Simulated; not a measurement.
All-electron atom: Lr23+ in [Xe] 4f14 5d10 5f1 6s1.

Calculated with a radial shooting solver on a logarithmic mesh with Libxc functionals: scalar-relativistic Kohn-Sham, SCAN, spin-unpolarised, spherical densities, finite nucleus; meta-GGA in the generalised Kohn-Sham scheme; Fermi nuclear charge, rms radius 5.95 fm (estimated from 0.836 A^(1/3) + 0.57 fm).

Energy parts (eV):
part                       energy
total                 -1015313.94
kinetic                1263501.75
electron-nucleus      -2587665.97
Hartree                 324080.65
exchange-correlation    -15230.37

Orbitals (lengths in bohr, moments of r in powers of bohr; r(max) is where P^2 peaks):
orbital  occ.  eigenvalue (eV)       <r^4>  <1/r>    r(max)      <r>
1s          2        -154471.2   1.045e-07  153.0  0.006490  0.01142
2s          2        -30726.03  0.00001343  36.18   0.04013  0.04788
2p          6        -24450.06  0.00001404  27.99   0.03565  0.04633
3s          2        -8469.334   0.0004719  13.15    0.1146   0.1240
3p          6        -6765.007   0.0006247  10.91    0.1204   0.1311
3d         10        -5536.645   0.0004933  9.950   0.09927   0.1202
4s          2        -2710.468    0.008953  5.773    0.2540   0.2652
4p          6        -2153.408     0.01326  4.912    0.2769   0.2905
4d         10        -1682.069     0.01611  4.425    0.2792   0.2996
4f         14        -1218.458     0.01544  4.088    0.2375   0.2872
5s          2        -1043.208      0.1302  2.736    0.5099   0.5257
5p          6        -855.5685      0.2049  2.354    0.5691   0.5873
5d         10        -679.8553      0.3106  2.072    0.6194   0.6463
6s          1        -520.8771       1.307  1.477    0.9464   0.9459
5f          1        -507.6460      0.5073  1.784    0.6721   0.7197

The highest occupied level is 5f at -507.65 eV. For comparison, the ionisation energy in NIST's Atomic Spectra Database is 540 eV (theoretical). In exact Kohn-Sham theory the highest level is minus the ionisation energy, but local and semilocal functionals leave it too shallow, through self-interaction and a potential that decays too fast; potentials with the right tail come closer. The density falls to 0.001 e/bohr^3 at r = 1.77 bohr. The electron density at the nucleus is 1.781e+07 e/bohr^3 (large components only). Summed over all electrons, <r^2> = 12.65 bohr^2, which gives a Langevin (diamagnetic) susceptibility term of -10 x 10^-6 cm^3/mol.

Beside tabulated values, note that spin-unpolarised runs miss the spin-polarisation part of the exchange energy of open shells, and scalar-relativistic runs lack spin-orbit coupling.

Time and hardware: the calculation behind this needed 4.3 s (wall time) on one thread (processor not recorded).
